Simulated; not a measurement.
Rn3+, 83 electrons, occupied as [Hg] 6p3. All-electron calculation, scalar-relativistic Kohn-Sham, r2SCAN, spin-unpolarised, spherical densities, finite nucleus; meta-GGA in the generalised Kohn-Sham scheme; Fermi nuclear charge, rms radius 5.6915 fm. Program: a radial shooting solver on a logarithmic mesh with Libxc functionals.

Local quantities along the radius. ELF = 1/(1 + alpha^2) is the electron localisation function; alpha = (tau - tau_W)/tau_unif compares the Pauli kinetic energy density with that of the uniform gas; 4 pi r^2 rho is in e/bohr; r v_xc is r times the local exchange-correlation potential (hartree bohr, multiplicative part alone). tau is taken from the large components.

| r (bohr) | ELF | alpha | 4 pi r^2 rho | r v_xc |
|---|---|---|---|---|
| 0.0007998 | 1.000 | 0.02053 | 11.40 | -0.1490 |
| 0.001101 | 0.999 | 0.02271 | 17.85 | -0.1757 |
| 0.001505 | 0.999 | 0.02602 | 27.07 | -0.2101 |
| 0.002072 | 0.999 | 0.03145 | 40.38 | -0.2551 |
| 0.002831 | 0.998 | 0.04030 | 57.50 | -0.3090 |
| 0.003898 | 0.997 | 0.05651 | 78.56 | -0.3746 |
| 0.005326 | 0.992 | 0.08729 | 99.69 | -0.4473 |
| 0.007276 | 0.977 | 0.1533 | 116.1 | -0.5281 |
| 0.01002 | 0.909 | 0.3166 | 121.8 | -0.6163 |
| 0.01369 | 0.671 | 0.7008 | 115.3 | -0.6209 |
| 0.01885 | 0.369 | 1.308 | 107.6 | -0.5859 |
| 0.02575 | 0.389 | 1.253 | 118.5 | -0.7041 |
| 0.03547 | 0.655 | 0.7263 | 150.1 | -0.9556 |
| 0.04845 | 0.735 | 0.6008 | 165.2 | -1.080 |
| 0.06619 | 0.491 | 1.019 | 142.1 | -1.039 |
| 0.09115 | 0.380 | 1.278 | 132.8 | -1.066 |
| 0.1245 | 0.674 | 0.6951 | 156.5 | -1.480 |
| 0.1715 | 0.579 | 0.8527 | 126.4 | -1.415 |
| 0.2343 | 0.303 | 1.516 | 91.16 | -1.171 |
| 0.3226 | 0.682 | 0.6822 | 108.8 | -1.792 |
| 0.4408 | 0.609 | 0.8005 | 76.46 | -1.658 |
| 0.6022 | 0.312 | 1.486 | 37.33 | -1.377 |
| 0.8293 | 0.639 | 0.7518 | 28.83 | -1.534 |
| 1.133 | 0.552 | 0.9004 | 16.67 | -1.376 |
| 1.56 | 0.368 | 1.310 | 7.264 | -1.152 |
| 2.131 | 0.567 | 0.8744 | 3.432 | -1.086 |
| 2.935 | 0.486 | 1.028 | 0.9672 | -0.7447 |
| 4.01 | 0.075 | 3.524 | 0.1049 | -0.1011 |
| 5.478 | 0.001 | 30.04 | 0.003062 | -0.09359 |

On this mesh the ELF has minima near r = 0.022, 0.078, 0.23, 0.60, 1.6 bohr, which separate the shells, and maxima near 0.048 (0.73), 0.15 (0.71), 0.38 (0.72), 0.97 (0.66), 2.5 (0.60).

Timing: the run behind this took 0.15 s (wall time) on one thread (processor not recorded).
